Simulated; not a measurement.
Values are calculated unless marked as measured or tabulated.
Isoelectronic series with 36 electrons, each ion in its NIST ground configuration. Code: a radial shooting solver on a logarithmic mesh with Libxc functionals. Model: scalar-relativistic Kohn-Sham, r2SCAN, spin-unpolarised, spherical densities, finite nucleus; meta-GGA in the generalised Kohn-Sham scheme; Fermi nuclear charge, rms radius of each element as measured or else 0.836 A^(1/3) + 0.57 fm. Total energies (hartree) and orbital eigenvalues (eV):

ion    configuration  E (hartree)         4p         4s         3d
Kr              [Kr]  -2790.72841    -9.6510   -23.9459   -82.8287
Ru8+            [Kr]  -4515.21805  -170.1952  -203.6178  -412.0214
Te16+           [Kr]  -6700.64531  -452.8300  -509.3035  -948.9152
Nd24+           [Kr]   -9366.5025  -852.1765  -938.5400  -1684.436
Er32+           [Kr]  -12539.5305  -1369.150  -1496.199  -2617.416
Os40+           [Kr]  -16255.0648  -2006.340  -2190.456  -3748.457
Po48+           [Kr]  -20559.4589  -2767.359  -3032.900  -5078.973
U56+            [Kr]  -25513.9720  -3656.712  -4039.519  -6610.892
Fm64+           [Kr]  -31204.8092  -4679.780  -5233.080  -8346.470
Hs72+           [Kr]  -37750.4148  -5842.906  -6645.754  -10288.26

Time and hardware: 10 timed runs behind this took 0.09 to 0.12 s of wall time each (median 0.11 s), on one thread (processor not recorded).
